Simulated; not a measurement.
The numbers below are computed, except where a source is named.
Q: The mean radii <r> (bohr) of the occupied orbitals of an atom or ion are listed with their occupations. Code: a radial shooting solver on a logarithmic mesh with Libxc functionals. Model: scalar-relativistic Kohn-Sham, BLYP, spin-unpolarised, spherical densities, finite nucleus; Fermi nuclear charge, rms radius of each element as measured or else 0.836 A^(1/3) + 0.57 fm.

orbital  occ.       <r>
1s          2  0.009300
2s          2   0.03910
2p          6   0.04012
3s          2    0.1025
3p          6    0.1131
3d         10    0.1048
4s          2    0.2186
4p          6    0.2478
4d         10    0.2562
4f         14    0.2425
5s          2    0.4292
5p          6    0.5004
5d         10    0.5623
6s          2    0.8614
5f         14    0.6558
6p          6     1.077
6d         10     1.470
7s          2     2.056
7p          3     3.302

Name the element and its charge.

A: Z = 115, moscovium, charge 0: Mc in [Rn] 5f14 6d10 7s2 7p3. The 1s radius gives Z: for a bare nucleus <r> = (2 gamma + 1)/(2Z) with gamma = sqrt(1 - (Z/c)^2), 0.009077 bohr for Z = 115, and screening makes it slightly larger (0.009300 here). The occupations add up to 115, and the charge is Z minus that.

Timing: the calculation behind this took 0.22 s (wall time) on one thread (processor not recorded).
